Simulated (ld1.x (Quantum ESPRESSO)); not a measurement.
# Cutoff test, scandium (Sc), RRKJ

| Quantity | Value |
| --- | --- |
| Element | Sc (Z = 21) |
| Generator | ld1.x (Quantum ESPRESSO) 7.5 |
| Type | norm-conserving RRKJ (Kleinman–Bylander form) |
| Functional | LDA (PZ) |
| Relativity | scalar-relativistic |
| Frozen core | [Ne] |
| Valence charge | 11 |
| Reference configuration | 3s2 3p6 3d1 4s1 4p1 |
| Partial waves | 3s (bound): rc 1.80 bohr; 3p (bound): rc 1.55 bohr; 3d (bound): rc 2.35 bohr |
| Local potential | all-electron potential smoothed inside 1.35 bohr (lloc = -2) |
| Core correction | none |

Occupied shells without a wave of their own: 4p, 4s. They enter only through the test configuration that unscreens the potential.

The pseudo-atom Hamiltonian at the reference potential is diagonalised in spherical Bessel functions j_l(qr) that vanish at 20 bohr, with q² up to the cutoff. All-electron valence levels (Ry): 3s -4.1159, 4s -0.3685, 3p -2.5612, 4p -0.1543, 3d -0.3359.

Question: How do the lowest levels (Ry) of each channel move with the cutoff, and are there ghosts?

Answer:

| cutoff (Ry) | s #1 | s #2 | s #3 | p #1 | p #2 | p #3 | d #1 | d #2 | f #1 | Σ f·Δε (mRy) |
| --- | --- | --- | --- | --- | --- | --- | --- | --- | --- | --- |
| 8 | -4.0695 | -0.3625 | -0.0226 | -1.7182 | -0.1018 | 0.0379 | -0.0215 | 0.0637 | 0.0853 | 5528.3 |
| 12 | -4.0984 | -0.3718 | -0.0243 | -2.1561 | -0.1273 | 0.0298 | -0.0708 | 0.0450 | 0.0853 | 2758.8 |
| 18 | -4.1029 | -0.3722 | -0.0244 | -2.4523 | -0.1462 | 0.0247 | -0.2405 | 0.0272 | 0.0853 | 783.6 |
| 25 | -4.1113 | -0.3726 | -0.0244 | -2.5455 | -0.1529 | 0.0230 | -0.3223 | 0.0238 | 0.0853 | 118.9 |
| 35 | -4.1158 | -0.3728 | -0.0245 | -2.5607 | -0.1543 | 0.0227 | -0.3357 | 0.0234 | 0.0853 | 3.8 |
| 45 | -4.1159 | -0.3728 | -0.0245 | -2.5609 | -0.1543 | 0.0227 | -0.3359 | 0.0234 | 0.0853 | 2.1 |
| 55 | -4.1159 | -0.3728 | -0.0245 | -2.5611 | -0.1543 | 0.0227 | -0.3359 | 0.0234 | 0.0853 | 1.0 |
| 70 | -4.1159 | -0.3728 | -0.0245 | -2.5612 | -0.1543 | 0.0227 | -0.3359 | 0.0234 | 0.0853 | 0.3 |
| 400 | -4.1160 | -0.3728 | -0.0245 | -2.5612 | -0.1543 | 0.0227 | -0.3359 | 0.0234 | 0.0853 | 0.0 |

Result: no extra level below or beside the all-electron valence levels (s, p, d, f tested); 10 mRy is reached at 35 Ry and 1 mRy at 55 Ry.

The calculation behind this needed 2.1 s of wall time on one thread (processor not recorded).
